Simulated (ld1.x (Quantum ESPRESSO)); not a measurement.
**Plane-wave convergence, PAW potential for Ra (Z = 88)**

- Element: Ra
- Generator: ld1.x (Quantum ESPRESSO) 7.5
- Type: PAW
- Functional: revPBE
- Relativity: scalar-relativistic
- Frozen core: [Xe] 4f14 5d10
- Valence charge: 10
- Reference configuration: 6s2 6p6 6d0 7s1 7p1
- Partial waves: 6s (bound): rcut 2.30, rcutus 3.05 bohr; 7s (bound): rcut 2.30, rcutus 3.05 bohr; 6p (bound): rcut 2.95, rcutus 3.20 bohr; 7p (bound): rcut 2.95, rcutus 3.20 bohr; 6d (bound, empty): rcut 4.00, rcutus 4.35 bohr; 6d channel at 1.2 Ry: rcut 4.00, rcutus 4.35 bohr
- Local potential: all-electron potential smoothed inside 2.40 bohr (lloc = -2)
- Core correction: Bessel-smoothed model core inside 1.75 bohr
- Augmentation charge: BESSEL, radius 1.95 bohr

The pseudo-atom Hamiltonian at the reference potential is diagonalised in spherical Bessel functions j_l(qr) that vanish at 20 bohr, with q² up to the cutoff. All-electron valence levels (Ry): 6s -2.6717, 7s -0.2902, 6p -1.3173, 7p -0.1178, 6d -0.1576.

Task: How do the lowest levels (Ry) of each channel move with the cutoff, and are there ghosts?

Result:

```csv
cutoff (Ry),s #1,s #2,p #1,p #2,d #1,f #1,f #2,Σ f·Δε (mRy)
8,-2.6713,-0.2867,-1.3170,-0.1125,-0.1575,0.0543,0.1526,11.4
10,-2.6715,-0.2897,-1.3171,-0.1159,-0.1575,0.0543,0.1525,4.0
12,-2.6716,-0.2901,-1.3172,-0.1174,-0.1575,0.0543,0.1524,1.2
15,-2.6716,-0.2901,-1.3173,-0.1176,-0.1576,0.0543,0.1524,0.5
18,-2.6716,-0.2902,-1.3173,-0.1176,-0.1576,0.0543,0.1524,0.2
21,-2.6716,-0.2902,-1.3173,-0.1177,-0.1576,0.0543,0.1524,0.1
400,-2.6717,-0.2902,-1.3173,-0.1177,-0.1576,0.0543,0.1524,0.0
```

Result: no extra level below or beside the all-electron valence levels (s, p, d, f tested); 10 mRy is reached at 10 Ry and 1 mRy at 15 Ry.

The run behind this took 3.5 s (wall time) on one thread (processor not recorded).
